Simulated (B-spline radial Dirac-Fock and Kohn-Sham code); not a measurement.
**Md: scattering cross sections and density moments**

System: the Md atom, 1s2 2s2 2p6 3s2 3p6 3d10 4s2 4p6 4d10 4f14 5s2 5p6 5d10 5f12 6s2 6p6 6d1 7s2 (not the ground configuration).

These are calculated numbers from an atomic code on a B-spline grid; the model is configuration-average Dirac-Fock orbitals.

| Item | Value |
| --- | --- |
| Sum of ⟨r⟩ | 59.39 bohr |
| Sum of ⟨r²⟩ | 93.40 bohr² |
| Sum of ⟨1/r⟩ | 938.61 per bohr |
| Langevin diamagnetic susceptibility | -74.0 × 10⁻⁶ cm³/mol |
| Lamb shielding (α²/3)Σ⟨1/r⟩ | 16660 ppm |

Coherent scattering is the Thomson cross section weighted by f₀², without anomalous dispersion; incoherent scattering is Klein-Nishina weighted by S. The Lamb formula is the non-relativistic shielding expression. Electron correlation is left out.

```
hν (keV)  coherent (b)  incoherent (b)  incoherent per electron (b)
  8.0478          3188           15.33                        0.152
 17.4793          1556           25.91                        0.257
      20          1335           27.85                        0.276
      30         794.5           33.13                        0.328
     100         128.3           40.74                        0.403
     200         39.08           37.34                        0.370
     500         7.382           28.26                        0.280
    1000         1.978           21.04                        0.208
```

Incoherent scattering overtakes coherent scattering between 200 and 500 keV.
